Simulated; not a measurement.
Isolated molecules relaxed with PBE0-D4/def2-TZVP; ΔE leaves out vibrations. CBS: MP2 limit from def2 TZ/QZ plus the TZ coupled-cluster correction, frozen cores. This one scheme is used for every species. DFT in def2-TZVPP. B3LYP here is the variant with VWN-RPA as its local correlation; programs differ in this. Each species was taken in one conformer, which may not be the lowest.

`N[SiH2]CCl` + `N[SiH](S)Cl` → `N[SiH2]S[SiH](N)Cl` + `CCl`  (ligand exchange at the Si–C bond)

| level | ΔE (kcal/mol) | difference from CCSD(T)/CBS |
| --- | --- | --- |
| PBE-D4 | -20.0 | -0.9 |
| r2SCAN-D4 | -20.0 | -0.9 |
| PBE0-D4 | -20.4 | -1.3 |
| B3LYP-D4 | -19.7 | -0.6 |
| ωB97M-V | -19.2 | -0.1 |
| PBE | -18.2 | 0.9 |
| r2SCAN | -19.5 | -0.4 |
| PBE0 | -18.6 | 0.5 |
| B3LYP | -16.8 | 2.3 |
| HF/def2-TZVPP | -17.2 | 1.9 |
| MP2/def2-TZVPP | -20.4 | -1.3 |
| CCSD(T)/def2-TZVPP | -19.0 | 0.1 |
| MP2/def2-QZVPP | -20.4 | -1.3 |
| HF/CBS(def2) | -16.9 | 2.2 |
| MP2/CBS(def2) | -20.5 | -1.4 |
| CCSD/CBS(def2) | -18.5 | 0.6 |
| CCSD(T)/CBS | -19.1 | 0 |

Largest T1 diagnostic among the species: 0.011.

In def2-TZVPP, CCSD(T) changes the Hartree–Fock value by −1.8 kcal/mol (the triples alone add −0.6 kcal/mol) and MP2 changes it by −3.2 kcal/mol. The D4 term adds −2.9 kcal/mol with B3LYP and −1.7 kcal/mol with PBE0; it sums over pairs of atoms, weighted by their polarisabilities, and B3LYP, whose exchange is more repulsive, gets the larger term.

CCSD(T)/CBS has its own doubt, a few kJ/mol and more with outer-core shells, so smaller differences from it don't rank the levels.

Wall-clock times of runs on species here (5 to 13 atoms): PBE-D4/def2-TZVPP single point (4 runs), 1.4 to 3.8 s each on 2 threads, plus one NVIDIA H100 GPU for one of the runs; PBE0-D4/def2-TZVP vibrational analysis (3 runs), 16 s to 2 min each on 2 threads. They ran on various AMD EPYC, Arm Neoverse and Intel Xeon processors (where recorded). Some hosts and some GPUs were shared, and the program was a development build.
